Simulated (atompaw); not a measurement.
## Building the PAW (atompaw) potential for niobium (PBE, non-relativistic).

Input for atompaw 4.2.0.5:

```
Nb 41
GGA-PBE loggrid 1500 logderivrange -6 5 276
5 5 4 0 0 0
5 0 0.5
5 1 0.5
4 2 4
0 0 0
c
c
c
v
v
c
c
v
v
c
v
2
2.55 1.90 2.45 1.80
n
n
y
0.45
n
bloechl sinc
bessel
PWSCFOUT
UPFDX 0.0125d0 UPFXMIN -7.d0 UPFZMESH 41.d0
END
```

Command:

```bash
atompaw < Nb.input > Nb.log
```

The program printed (summary file):

```
Completed calculations for Nb (AE)

 Exchange-correlation type: GGA, Perdew-Burke-Ernzerhof

 Radial integration grid is logarithmic
 r0 =   2.0915511E-04 h =   8.5753594E-03   n =      1500 rmax =   8.0000000E+01

 Non-relativistic calculation

 AEatom converged in  33 iterations
   nz     =  41.00
   delta  =       9.374092609011E-17

 All Electron Orbital energies:
  n  l      occupancy      energy
  1  0      2.0000000E+00 -1.3494353E+03
  2  0      2.0000000E+00 -1.8572904E+02
  3  0      2.0000000E+00 -3.0905854E+01
  4  0      2.0000000E+00 -4.1153055E+00
  5  0      5.0000000E-01 -3.0266671E-01
  2  1      6.0000000E+00 -1.7065085E+02
  3  1      6.0000000E+00 -2.5174651E+01
  4  1      6.0000000E+00 -2.5389020E+00
  5  1      5.0000000E-01 -1.0435478E-01
  3  2      1.0000000E+01 -1.4701710E+01
  4  2      4.0000000E+00 -2.7994340E-01

 Total energy
   Total                    :    -7509.96690760867023

 ---
 Completed calculations for Nb (SC)

 Exchange-correlation type: GGA, Perdew-Burke-Ernzerhof

 Radial integration grid is logarithmic
 r0 =   2.0915511E-04 h =   8.5753594E-03   n =      1500 rmax =   8.0000000E+01

 Non-relativistic calculation

 SCatom converged in   1 iterations
   nz     =  41.00
   delta  =       1.987789329259E-17

 Valence Electron Orbital energies:
  n  l      occupancy      energy
   4  0      2.0000000E+00 -4.1153055E+00
   5  0      5.0000000E-01 -3.0266671E-01
   4  1      6.0000000E+00 -2.5389020E+00
   5  1      5.0000000E-01 -1.0435478E-01
   4  2      4.0000000E+00 -2.7994340E-01

 Total energy
   Total                    :    -7509.96690760775255
   Valence                  :     -328.39258264951775

 PAW parameters:
       lmax =            2
         rc =    2.5682602062665714
        irc =         1099
   rc_shape =    1.9022979861075211
    rc_vloc =    2.4604600447285598
    rc_core =    1.8068855278836968
   Vloc: truncated form - Vps(r)=A.sin(qr)/r for r<rc
   Projector type: Bloechl + Gram-Schmidt ortho.
   Sinc^2 compensation charge shape zeroed at   1.9023E+00

 Number of basis functions     6
 No.   n  nodes  l      Energy         Cp coeff         Occ
  1    4    3    0   -0.4115305E+01  0.5750179E+01  0.2000000E+01
  2    5    4    0   -0.3026667E+00  0.3022812E+01  0.5000000E+00
  3    4    2    1   -0.2538902E+01  0.8181428E+01  0.6000000E+01
  4    5    3    1   -0.1043548E+00  0.7782405E+01  0.5000000E+00
  5    4    1    2   -0.2799434E+00  0.8452173E+01  0.4000000E+01
  6  999    2    2    0.4500000E+00  0.9151062E+01  0.0000000E+00

 Eigenvalues of overlap operator (in the basis of projectors):
    1        6.96277297E-03
    2        3.83686351E-01
    3        1.26079832E+00
    4        3.48783305E+00
    5        4.02402692E+00
    6        1.35670118E+01

 Orbital leakage outside PAW augmentation regions
   orb  is_core?  %out_of_sphere
   1 0    T           0.00
   2 0    T           0.00
   3 0    T           0.00
   4 0    F           0.54
   5 0    F          82.50
   2 1    T           0.00
   3 1    T           0.00
   4 1    F           1.84
   5 1    F          94.93
   3 2    T           0.00
   4 2    F          27.00

 Summary of PAW energies
   Total valence energy     :   -328.39258321863531
   Smooth energy            :     73.13323351697643
   One center               :   -401.52581673561173
   Smooth kinetic           :     32.49108412734337
   Vloc energy              :     37.56999197421251
   Smooth exch-corr         :    -13.35906637988102
   One-center xc            :   -219.78933001150421
```

The run took about 1.2 s on one core of a shared server CPU.
